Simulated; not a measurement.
**Reading a saddle point**

A first-order saddle point of TiNH$_{3}$OF$_{2}$, singlet, PBE0-D4/def2-TZVP, with one imaginary mode of 1588i cm⁻¹:

```json
{"atom": "Ti1", "x (Å)": "-0.8218", "y (Å)": "-0.3568", "z (Å)": "-0.2515"}
{"atom": "N2", "x (Å)": "0.8007", "y (Å)": "0.6228", "z (Å)": "0.4677"}
{"atom": "O3", "x (Å)": "0.4012", "y (Å)": "-1.2474", "z (Å)": "-1.0274"}
{"atom": "H4", "x (Å)": "1.0373", "y (Å)": "-0.4330", "z (Å)": "-0.3964"}
{"atom": "F5", "x (Å)": "-1.8088", "y (Å)": "0.6145", "z (Å)": "-1.3511"}
{"atom": "F6", "x (Å)": "-1.7030", "y (Å)": "-1.2705", "z (Å)": "0.9795"}
{"atom": "H7", "x (Å)": "1.0190", "y (Å)": "1.5554", "z (Å)": "0.1447"}
{"atom": "H8", "x (Å)": "1.0755", "y (Å)": "0.5151", "z (Å)": "1.4344"}
```

Basis: def2-TZVPP and def2-QZVPP; cores frozen in the correlated methods. Extrapolation: Hartree–Fock as exp(−7.88 √X), correlation as X^−2.97.

Which contacts change along the imaginary mode, and what lies on either side? (Judge from chemistry; the calculation decides.)

Computed: The step is TiNH₃OF₂ ([NH2][Ti]([OH])([F])[F]) → TiOF₂ ([O][Ti]([F])[F]) + NH₃ (still joined by a long Ti–N bond), with the molecules in contact on both sides. Shortening one way: N2–H4; lengthening the same way: Ti1–N2, O3–H4.
```csv
pair,one side (Å),saddle (Å),other side (Å)
N2–H4,3.27,1.38,1.01
Ti1–N2,1.86,2.03,2.18
O3–H4,0.96,1.21,2.90
```

Which side is lower, and how far does the saddle lie above each? (To be estimated.)

By the calculation: The side with N2–H4 short is lower by 0.187 eV; the saddle lies 1.417 eV above it and 1.230 eV above the other (CCSD(T) at an estimated basis limit (MP2 extrapolated from triple and quadruple zeta, plus CCSD(T) − MP2 in triple zeta); electronic energies).

No T1 diagnostic of these runs exceeds 0.025.

Labels in which every atom is bracketed show which atoms are joined, not bond orders.

For scale, one of the runs: CCSD(T)/def2-TZVPP, 230 basis functions, launched by `dft run in.yaml --threads 8 --pin off --events-out ev --progress --plain --max-ram 19148MiB`. The run took 38 s on 8 CPU threads of an AMD EPYC 9R45 (shared host), with 4.7 GiB of host memory at its peak.
